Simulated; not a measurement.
**Four-centre ligand exchange**

Start structure (CH$_{5}$Cl$_{2}$In, singlet), relaxed at PBE0-D4/def2-TZVP:

```json
{"atom": "In1", "x (Å)": "-0.5143", "y (Å)": "0.7401", "z (Å)": "-0.2642"}
{"atom": "C2", "x (Å)": "1.5151", "y (Å)": "0.1071", "z (Å)": "-0.2573"}
{"atom": "Cl3", "x (Å)": "-2.0065", "y (Å)": "0.3124", "z (Å)": "-1.9979"}
{"atom": "Cl4", "x (Å)": "-1.4893", "y (Å)": "2.0320", "z (Å)": "1.4054"}
{"atom": "H5", "x (Å)": "-1.4036", "y (Å)": "-1.4875", "z (Å)": "1.2768"}
{"atom": "H6", "x (Å)": "-1.6604", "y (Å)": "-1.6847", "z (Å)": "0.6003"}
{"atom": "H7", "x (Å)": "1.8948", "y (Å)": "0.1056", "z (Å)": "-1.2778"}
{"atom": "H8", "x (Å)": "2.1020", "y (Å)": "0.7788", "z (Å)": "0.3668"}
{"atom": "H9", "x (Å)": "1.5620", "y (Å)": "-0.9037", "z (Å)": "0.1480"}
```

The step: CH₃Cl₂In ([CH3][In]([Cl])[Cl]) + H₂ → InHCl₂ ([Cl][InH][Cl]) + CH₄; bonds formed: In1–H6, C2–H5; bonds broken: In1–C2, H5–H6. Basis: def2-TZVPP and def2-QZVPP; cores frozen in the correlated methods. Filled d shells of the heavier atoms are correlated. Core potentials replace the inner electrons of the atoms past krypton. The def2 sets are not built for correlating such inner shells, so the correlated values are less sure here. Extrapolation: Hartree–Fock as exp(−7.88 √X), correlation as X^−2.97. Energies below are by CCSD(T) at an estimated basis limit (MP2 extrapolated from triple and quadruple zeta, plus CCSD(T) − MP2 in triple zeta).

**Question.** What are the electronic barrier and the energy of the step, from the start structure to the end structure? (An estimate is asked for; the value comes from the calculation.)

**Answer.** The calculation gives: Barrier 2.169 eV; step energy -0.392 eV (downhill); reverse barrier, their difference, 2.561 eV. Barrier and step energy count from the start structure, the reverse barrier from the end structure.

The saddle point: One imaginary mode of 1765i cm⁻¹.
```csv
pair,start (Å),saddle (Å),end (Å)
In1–H6,2.82,1.94,1.69
C2–H5,3.66,1.51,1.09
In1–C2,2.13,2.33,3.13
H5–H6,0.75,1.10,2.99
```

Zero-point energy (harmonic, PBE0-D4): ZPE is 1.355 eV at the start and 1.367 eV at the saddle, so the barrier goes from 2.169 to 2.181 eV.

The T1 diagnostic stays at or below 0.013.

Labels in which every atom is bracketed show which atoms are joined, not bond orders.

For scale, one of the runs: CCSD(T)/def2-TZVPP, 235 basis functions, launched by `dft run in.yaml --threads 8 --pin off --events-out ev --progress --plain --max-ram 19148MiB`. Time: 98 s of wall clock on 8 CPU threads of an Arm Neoverse V1; the host was shared. Peak host memory: 4.4 GiB.
